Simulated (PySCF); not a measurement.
PySCF input:

```python
from pyscf import gto, scf, mp, cc as ccmod

mol = gto.M(
    atom='''
    F     1.35220294    0.02690012   -0.15770586
    S    -0.03514699   -0.03522348    0.44455899
    F    -0.65725713    1.17090359   -0.22593232
    F    -0.63246229   -1.13518419   -0.40668892
    ''',
    basis='cc-pvdz',
    charge=1,
    spin=0,
    verbose=4,
)

mf = scf.RHF(mol)
mf.conv_tol = 1e-10
mf.max_cycle = 100
mf.kernel()
mp2 = mp.MP2(mf, frozen=8).run()
cc = ccmod.CCSD(mf, frozen=8)
cc.max_cycle = 100
cc.kernel()
et = cc.ccsd_t()
print(f'E(CCSD(T)) = {cc.e_tot + et:.9f}')
```

Question: What final total energy does it print?

Answer: -696.14045 Eh (CCSD(T)/cc-pVDZ).

It need not be the lowest isomer of its formula.
